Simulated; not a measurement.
Values are calculated unless marked as measured or tabulated.
Task: Coulomb parameter of the 5f shell of the protactinium ion Pa3+ in the model configuration [Rn] 5f1 7s1, as a second difference U = [E(n + 0.5) + E(n - 0.5) - 2 E(n)] / (0.5)^2 with all orbitals relaxed. "Bare": the charge of the atom changes with n. "Screened": the 7s shell takes up the change at fixed total charge, which measures U(5f,5f) + U(7s,7s) - 2 U(5f,7s). Code: a radial shooting solver on a logarithmic mesh with Libxc functionals. Model: scalar-relativistic Kohn-Sham, PBE, spin-unpolarised, spherical densities, finite nucleus; Fermi nuclear charge, rms radius 5.6995 fm. Estimate both.

Result: U(bare) = 13.669 eV, U(screened by 7s) = 3.616 eV, against the Slater integral F0(5f,5f) = 17.605 eV with frozen orbitals.

Timing: 5 timed runs behind this took 0.17 s of wall time each, on one thread (processor not recorded).
